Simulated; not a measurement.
`C=N[SiH2]Br` and `C=N[SiH2][SbH2]` differ in one atom or group.

PBE0-D4/def2-TZVP geometries, multiplicity 1. Each molecule was computed in one conformer, which needn't be the lowest.

Elements past krypton have def2 core potentials. Scalar relativity is left out up to krypton.

```tsv
property	`C=N[SiH2]Br`
HOMO–LUMO gap (PBE/def2-TZVPP) / eV	3.63
size of the dipole moment (B3LYP/def2-TZVPP) / D	2.43
HOMO–LUMO gap (B3LYP/def2-TZVPP) / eV	5.69
size of the dipole moment (ωB97M-V/def2-TZVPP) / D	2.51
LUMO energy (PBE/def2-TZVPP) / eV	-2.53
HOMO energy (B3LYP/def2-TZVPP) / eV	-7.37
```

Question: What does the change do to each property? (Best estimate.)

Answer: Computed: 
```json
{"property": "HOMO–LUMO gap (PBE/def2-TZVPP) / eV", "`C=N[SiH2][SbH2]`": "3.42", "shift": "-0.21"}
{"property": "size of the dipole moment (B3LYP/def2-TZVPP) / D", "`C=N[SiH2][SbH2]`": "1.08", "shift": "-1.35"}
{"property": "HOMO–LUMO gap (B3LYP/def2-TZVPP) / eV", "`C=N[SiH2][SbH2]`": "5.24", "shift": "-0.45"}
{"property": "size of the dipole moment (ωB97M-V/def2-TZVPP) / D", "`C=N[SiH2][SbH2]`": "1.15", "shift": "-1.36"}
{"property": "LUMO energy (PBE/def2-TZVPP) / eV", "`C=N[SiH2][SbH2]`": "-2.18", "shift": "0.35"}
{"property": "HOMO energy (B3LYP/def2-TZVPP) / eV", "`C=N[SiH2][SbH2]`": "-6.53", "shift": "0.84"}
```

With PBE0 the HOMO rises by 0.85 eV and the LUMO rises by 0.39 eV, so the gap narrows by about 0.46 eV. PBE moves the HOMO by 0.57 eV and ωB97M-V by 1.16 eV. Dipoles are sizes alone; their direction can turn.

B3LYP here is the variant with VWN-RPA as its local correlation; programs differ in this.

Spin–orbit coupling is left out; it splits and shifts lone-pair levels of the heavy atoms by tenths of an eV.

Positive LUMOs are unbound, so they and the gaps depend on the basis.

Wall times of runs on species here (8 to 10 atoms): PBE0-D4/def2-TZVPP single point (2 runs), 1.9 to 2.3 s each; B97M-V/def2-TZVPP single point, 7 s; wB97M-V/def2-TZVPP single point (2 runs), 7.5 to 10 s each; PBE0-D4/def2-TZVP relaxation (2 runs), 18 to 23 s each; PBE0-D4/def2-TZVP vibrational analysis, 72 s. They ran on 4 threads of Arm Neoverse V2. The hosts were shared with other jobs. The program was a development build.
